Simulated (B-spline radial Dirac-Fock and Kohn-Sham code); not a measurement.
## Scattering functions of Os²⁺

System: osmium as Os²⁺, configuration 1s2 2s2 2p6 3s2 3p6 3d10 4s2 4p6 4d10 4f14 5s2 5p6 5d6, inside a Watson sphere of charge -2 and radius 3 Å (a model of the Madelung potential; inside it an electron's potential energy is raised by 9.6 eV).

The run's input, task.json:

```json
{"items": [{
  "Z": 76,
  "q": 2,
  "cfg": [[1, 0, 2], [2, 0, 2], [2, 1, 6], [3, 0, 2], [3, 1, 6], [3, 2, 10], [4, 0, 2], [4, 1, 6], [4, 2, 10], [4, 3, 14], [5, 0, 2], [5, 1, 6], [5, 2, 6]],
  "A": 192,
  "rrms": 5.4126,
  "watson": [-2, 3.0],
  "do": ["scatter"],
  "s": [0.0, 0.05, 0.1, 0.15, 0.2, 0.25, 0.3, 0.35, 0.4, 0.45, 0.5, 0.6, 0.7, 0.8, 0.9, 1.0, 1.1, 1.2, 1.4, 1.6, 1.8, 2.0, 2.5, 3.0, 3.5, 4.0, 5.0, 6.0],
  "pz": [0, 0.1, 0.2, 0.3, 0.4, 0.5, 0.6, 0.8, 1.0, 1.2, 1.4, 1.6, 1.8, 2.0, 2.5, 3.0, 4.0, 5.0, 7.0, 10.0, 15.0, 20.0, 30.0, 40.0, 60.0, 100.0],
  "hv_scatter": [5000, 8047.8, 20000, 30000, 50000, 100000, 200000, 1000000]
}]}
```

Run with: `python xray_run.py task.json out`

The computed values come from a B-spline atomic structure program: Dirac-Fock orbitals of the configuration average with a finite nucleus. f₀ is the Fourier transform of the spherical electron density, S the Waller-Hartree incoherent function, and s = sin θ/λ. The electron scattering factor follows from the Mott-Bethe formula f_e = 0.023934 Å⁻¹·(Z − f₀)/s².

```csv
s (Å⁻¹),f₀,S,f_e (Å)
0,74.000,0.000,–
0.05,73.238,0.832,26.444
0.1,71.115,2.930,11.693
0.15,68.033,5.525,8.475
0.2,64.450,8.105,6.911
0.25,60.733,10.544,5.846
0.3,57.114,12.881,5.022
0.35,53.710,15.151,4.355
0.4,50.563,17.352,3.805
0.45,47.673,19.464,3.348
0.5,45.021,21.461,2.966
0.6,40.317,25.054,2.372
0.7,36.248,28.129,1.942
0.8,32.669,30.811,1.620
0.9,29.510,33.231,1.374
1,26.741,35.466,1.179
1.1,24.347,37.556,1.022
1.2,22.311,39.520,0.892
1.4,19.187,43.133,0.694
1.6,17.034,46.380,0.551
1.8,15.482,49.253,0.447
2,14.239,51.734,0.370
2.5,11.543,56.403,0.247
3,9.141,59.587,0.178
3.5,7.288,61.954,0.134
4,6.058,63.817,0.105
5,4.785,66.560,0.068
6,4.038,68.445,0.048
```

f₀ starts at the number of electrons, 74, and has fallen to half at s ≈ 0.68 Å⁻¹. The sum of ⟨r²⟩ over the electrons is 42.17 bohr². For an ion f_e diverges as s goes to zero, because of the net charge.
